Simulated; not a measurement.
Cost and result up the ladder for `Sc1cc2sc(-c3cc4sc(-c5cc6sc(S)cc6s5)cc4s3)cc2s1` (34 atoms). The state is a singlet with charge 0. Geometry: PBE-D4/def2-SVP.

The program on 2 threads of AMD EPYC 7R13 on a shared host and a share (18 GiB) of an NVIDIA H100 80GB HBM3. Times are rough, and most runs start from the orbitals of an earlier one. PBE0-D4/def2-TZVP serves as the yardstick here, not as an exact answer. Differences are given only for rows in sets of like size (and for xTB, whose basis is part of the method), since another set adds its own error. Binding counts from free atoms at the same level (S triplet, C triplet, H doublet; other spins of the atoms weren't run), without zero-point energy or a counterpoise term.

Single mean-field runs in def2-SVP, def2-TZVP are fitted with def2-universal-jkfit.

```tsv
level	functions	wall time	binding energy per atom (eV)	difference from PBE0-D4/def2-TZVP (eV)
PBE-D4/def2-SVP	436	11 s	5.39	–
PBE0-D4/def2-SVP	436	12 s	5.22	–
PBE-D4/def2-TZVP (with forces)	902	20 s	5.33	0.16
PBE0-D4/def2-TZVP	902	21 s	5.17	0.00
r2SCAN-D4/def2-TZVP (with forces)	902	22 s	5.11	-0.06
```
